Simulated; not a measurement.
Molecule: C4H7O, charge 0, multiplicity 2. It need not be the lowest isomer of its formula. 
Coordinates optimised at B3LYP-D3(BJ)/def2-TZVP:
```xyz
12

C     -2.1324    -0.2567    -0.0089
C     -0.8336     0.2921    -0.6231
C      0.3179    -0.6146    -0.4117
C      1.4949    -0.2370     0.2967
O      1.6679     0.8773     0.7952
H     -2.3837    -1.2361    -0.4206
H     -2.9630     0.4198    -0.2140
H     -2.0355    -0.3586     1.0726
H     -0.5978     1.2718    -0.2078
H     -0.9868     0.4204    -1.7022
H      0.2638    -1.6290    -0.7956
H      2.2785    -1.0100     0.3881
```
Charge 0, spin multiplicity 2.

Basis-set convergence of Hartree-Fock and MP2 correlation energies (hartree) with the program. Valence correlation only, unless marked. UHF or UKS for open shells. No spin-orbit coupling. Non-relativistic.

The UHF reference is spin-contaminated (<S^2> 0.16 over the pure value in the largest basis). 

```tsv
basis	functions	E(HF)	E(corr, MP2)
cc-pVDZ	105	-230.39460	-0.69273
cc-pVTZ	248	___	___
```

Problem. Complete the blanks.

Solution. 
- cc-pVTZ, E(HF): -230.45903
- cc-pVTZ, E(corr, MP2): -0.86131
